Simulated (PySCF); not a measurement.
One of the candidates below gave these computed data.

All candidates are C7H6F2.

* Triplet: lowest triplet excitation (Tamm–Dancoff): 4.29 eV [TDA B3LYP/def2-SVPD]
* UV, strongest line: among the 8 lowest singlet transitions: S5 at 6.80 eV (182 nm, f = 0.119) [TDDFT B3LYP/def2-SVPD]
* Dipole: 2.33 D [B3LYP/def2-SVPD]
* UV, first state: lowest singlet excitation: 5.98 eV (207 nm, f = 0.019) [TDDFT B3LYP/def2-SVPD]
* Rotational structure: rotational constants A, B, C: 2.005, 1.672, 1.100 GHz [GFN2-xTB]
* Polarisability: 79.8 au [B3LYP/def2-SVPD]

Electronic properties: PySCF, gas phase, density fitting. Levels stand in brackets. Isolated species at its GFN2-xTB geometry, gas phase.

Question: Which candidate is it?
A. `C=C1C(CF)=C/C1=C/F`
B. `C#C[C@H]1C(=C)CC1(F)F`
C. `FC(F)c1ccccc1`

Answer: B. It is `C#C[C@H]1C(=C)CC1(F)F`. Numbering: `[CH:1]#[C:2][C@H:3]1[C:4](=[CH2:5])[CH2:6][C:7]1([F:8])[F:9]`. Its formula, C7H6F2, gives 4 degrees of unsaturation: 1 ring and 3 π bonds in the structure found. The optimised geometry has point group C1 and is an asymmetric top.

The others, at the same levels:
- `C=C1C(CF)=C/C1=C/F` fails: its computed lowest singlet excitation is 4.48 eV (277 nm, f = 0.030) (against 5.98 eV), lowest triplet excitation (Tamm–Dancoff) is 3.10 eV (against 4.29 eV) and strongest line among the 8 lowest singlet transitions is S4 at 6.08 eV (204 nm, f = 0.520) (against S5 at 6.80 eV).
- `FC(F)c1ccccc1` fails: its computed lowest singlet excitation is 5.41 eV (229 nm, f = 0.003) (against 5.98 eV), strongest line among the 8 lowest singlet transitions is S3/S4 at 7.03 eV (176 nm, f = 1.113 summed over these states) (against S5 at 6.80 eV) and rotational constant A is 3.676 GHz (against 2.005 GHz).

Each candidate is one conformer, not necessarily the lowest. The conformers computed, where there is a choice (atom-mapped SMILES and torsion angles):
- `[CH2:1]=[C:2]1[C:3]([CH2:4][F:5])=[CH:6]/[C:7]1=[CH:8]/[F:9]`: C2–C3–C4–F5 180°
- `[F:1][CH:2]([F:3])[c:4]1[cH:5][cH:6][cH:7][cH:8][cH:9]1`: F1–C2–C4–C5 -61°

Time and hardware: 3 timed runs behind this (TDDFT B3LYP/def2-SVPD; inputs of 15 atoms) took 78 to 86 s of wall time each, on one thread of Intel Xeon at 2.7 GHz (where recorded). Some hosts were shared, so the times are rough.
